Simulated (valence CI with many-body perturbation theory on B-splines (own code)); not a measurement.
Fr⁴⁶⁺: what the settings do

Calculated by configuration interaction combined with many-body perturbation theory (CI+MBPT): five valence electrons over a frozen Dirac-Fock core [Kr], a basis of 6 s, 6 p, 5 d, 5 f, 1 g functions for each j, with the one-electron correlation potential Σ1 (screened to all orders), the two-electron term Σ2, the three-electron term Σ3, Breit, model QED; selected single and double excitations, second order for the rest, scaled by the run's own slope (own B-spline code, finite nucleus).

No measured spectrum was set against this ion. As an estimate, large intervals hold to a few tenths of a per cent, small ones and those within an open d or f shell to about a per cent. Only levels of the ground parity were solved; by the run's estimate the other parity begins above the list, which can be wrong where configurations are misplaced.

The reference run has the lowest level (4d3/2^4 4d5/2) J=5/2 and an ionisation energy of 2451.16 eV. Its largest variational space holds 10000 state functions.

Levels are named by their leading jj configuration (3d3/2^4 stands for four electrons in 3d with j = 3/2), which in mixed levels can hold well under half, so a name can repeat and another be missing. Letters in brackets count levels of one name in rising energy.

Changed runs:
A. scale of Σ2 1 → 0.8; logarithmic knot step 0.27 → 0.2
B. factor on the speed of light 1 → 100; QED terms on → off
C. lowest core n in screening and Σ2 2 → 1
D. Davidson iteration limit 60 → 2 (bad on purpose)

Excitation energies of the reference run in cm⁻¹, and shifts in cm⁻¹:

```tsv
Level	Reference	A	C	D
(4d3/2^3 4d5/2^2) J=5/2 [a]	290217	-439	-0.1	+0.1
(4d3/2^3 4d5/2^2) J=7/2 [a]	336164	+36	-0.1	+0.4
(4d3/2^3 4d5/2^2) J=3/2 [a]	342474	-270	-0.1	0
(4d3/2^3 4d5/2^2) J=11/2	345970	+410	-0.1	+0.1
(4d3/2^3 4d5/2^2) J=9/2	364375	+419	-0.2	+0.2
(4d3/2^3 4d5/2^2) J=5/2 [b]	378292	+177	-0.2	+0.5
(4d3/2^3 4d5/2^2) J=1/2	392753	+24	-0.2	-0.1
(4d3/2^3 4d5/2^2) J=7/2 [b]	394636	+447	-0.2	+0.7
(4d3/2^3 4d5/2^2) J=3/2 [b]	463494	-224	-0.2	+0.1
(4d3/2^2 4d5/2^3) J=5/2 [a]	621854	-726	-0.2	0
(4d3/2^2 4d5/2^3) J=7/2 [a]	657207	-214	-0.3	+0.2
(4d3/2^2 4d5/2^3) J=11/2	663226	+154	-0.2	+0.1
Ionisation energy (eV)	2451.16	-0.73	0	0
```

Run B ends with another lowest level, (4d3/2^2 4d5/2^3) J=5/2, and an ionisation energy of 2472.18 eV.

Run D: The Davidson iterations stopped at their limit.

Cost: 5 timed runs behind this (1 unconverged or failed) lasted 60 to 81 s of wall time each (median 68 s), on one thread of Intel Xeon Platinum 8375C (Ice Lake). The hosts were shared, so the times are rough.
